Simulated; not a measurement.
All-electron atom: Co I in [Ar] 3d7 4s2 (the NIST ground configuration). Method: non-relativistic Kohn-Sham, exchange-only PBE, spin-polarised, spherical densities, point nucleus; open shells are filled with parallel spins first; computed with a radial shooting solver on a logarithmic mesh with Libxc functionals.

Local quantities along the radius. ELF = 1/(1 + alpha^2) is the electron localisation function; alpha = (tau - tau_W)/tau_unif compares the Pauli kinetic energy density with that of the uniform gas (summed over spins); s = |grad rho|/(2 (3 pi^2)^(1/3) rho^(4/3)) is the reduced gradient; 4 pi r^2 rho is in e/bohr.

| r (bohr) | ELF | alpha | s | 4 pi r^2 rho |
|---|---|---|---|---|
| 0.002508 | 1.000 | 0.01537 | 0.3849 | 0.9235 |
| 0.002896 | 1.000 | 0.01581 | 0.3876 | 1.206 |
| 0.003345 | 1.000 | 0.01633 | 0.3906 | 1.570 |
| 0.003894 | 1.000 | 0.01700 | 0.3945 | 2.066 |
| 0.004497 | 1.000 | 0.01776 | 0.3987 | 2.667 |
| 0.005193 | 1.000 | 0.01869 | 0.4036 | 3.426 |
| 0.005998 | 1.000 | 0.01982 | 0.4093 | 4.375 |
| 0.006982 | 1.000 | 0.02130 | 0.4165 | 5.622 |
| 0.008064 | 0.999 | 0.02305 | 0.4244 | 7.074 |
| 0.009313 | 0.999 | 0.02527 | 0.4337 | 8.821 |
| 0.01084 | 0.999 | 0.02827 | 0.4453 | 11.01 |
| 0.01252 | 0.999 | 0.03199 | 0.4583 | 13.42 |
| 0.01446 | 0.999 | 0.03691 | 0.4736 | 16.12 |
| 0.01683 | 0.998 | 0.04398 | 0.4929 | 19.24 |
| 0.01944 | 0.997 | 0.05331 | 0.5145 | 22.33 |
| 0.02245 | 0.996 | 0.06655 | 0.5401 | 25.37 |
| 0.02593 | 0.993 | 0.08588 | 0.5702 | 28.15 |
| 0.03019 | 0.986 | 0.1170 | 0.6074 | 30.53 |
| 0.03486 | 0.974 | 0.1635 | 0.6478 | 31.97 |
| 0.04026 | 0.946 | 0.2378 | 0.6919 | 32.44 |
| 0.04687 | 0.881 | 0.3674 | 0.7379 | 31.80 |
| 0.05413 | 0.756 | 0.5677 | 0.7708 | 30.30 |
| 0.06251 | 0.570 | 0.8688 | 0.7751 | 28.32 |
| 0.07277 | 0.384 | 1.267 | 0.7217 | 26.40 |
| 0.08405 | 0.291 | 1.562 | 0.6046 | 25.48 |
| 0.09706 | 0.290 | 1.566 | 0.4552 | 25.99 |
| 0.1121 | 0.377 | 1.286 | 0.3381 | 28.06 |
| 0.1305 | 0.542 | 0.9199 | 0.2924 | 31.43 |
| 0.1507 | 0.693 | 0.6661 | 0.3152 | 34.61 |
| 0.1741 | 0.786 | 0.5225 | 0.3799 | 36.41 |
| 0.2026 | 0.820 | 0.4683 | 0.4774 | 35.57 |
| 0.234 | 0.793 | 0.5102 | 0.5900 | 31.88 |
| 0.2703 | 0.671 | 0.6998 | 0.7077 | 26.22 |
| 0.3146 | 0.408 | 1.205 | 0.7790 | 20.02 |
| 0.3634 | 0.213 | 1.921 | 0.6814 | 15.87 |
| 0.4196 | 0.191 | 2.055 | 0.4185 | 14.43 |
| 0.4846 | 0.337 | 1.402 | 0.2333 | 15.41 |
| 0.5642 | 0.592 | 0.8305 | 0.2298 | 17.42 |
| 0.6516 | 0.737 | 0.5978 | 0.3167 | 18.46 |
| 0.7525 | 0.780 | 0.5305 | 0.4310 | 17.64 |
| 0.876 | 0.759 | 0.5628 | 0.5661 | 14.84 |
| 1.012 | 0.681 | 0.6845 | 0.7070 | 11.29 |
| 1.168 | 0.539 | 0.9249 | 0.8546 | 7.856 |
| 1.36 | 0.355 | 1.347 | 0.9898 | 5.043 |
| 1.571 | 0.228 | 1.841 | 1.052 | 3.295 |
| 1.814 | 0.180 | 2.134 | 1.030 | 2.257 |
| 2.095 | 0.204 | 1.977 | 0.9803 | 1.656 |
| 2.439 | 0.304 | 1.514 | 0.9899 | 1.250 |
| 2.817 | 0.452 | 1.100 | 1.096 | 0.9492 |
| 3.253 | 0.603 | 0.8118 | 1.300 | 0.6846 |
| 3.787 | 0.720 | 0.6244 | 1.635 | 0.4448 |
| 4.374 | 0.786 | 0.5222 | 2.104 | 0.2675 |
| 5.051 | 0.818 | 0.4712 | 2.813 | 0.1439 |
| 5.88 | 0.822 | 0.4648 | 4.028 | 0.06493 |
| 6.791 | 0.792 | 0.5127 | 6.021 | 0.02597 |
| 7.843 | 0.706 | 0.6459 | 9.614 | 0.008593 |
| 9.058 | 0.526 | 0.9490 | 16.47 | 0.002282 |
| 10.54 | 0.254 | 1.713 | 31.61 | 0.0004310 |

On this mesh the ELF has minima near r = 0.097, 0.42, 1.8 bohr, which separate the shells, and maxima near 0.20 (0.82), 0.75 (0.78), 5.9 (0.82).

Cost: the run behind this took 0.18 s (wall time) on one thread (processor not recorded).
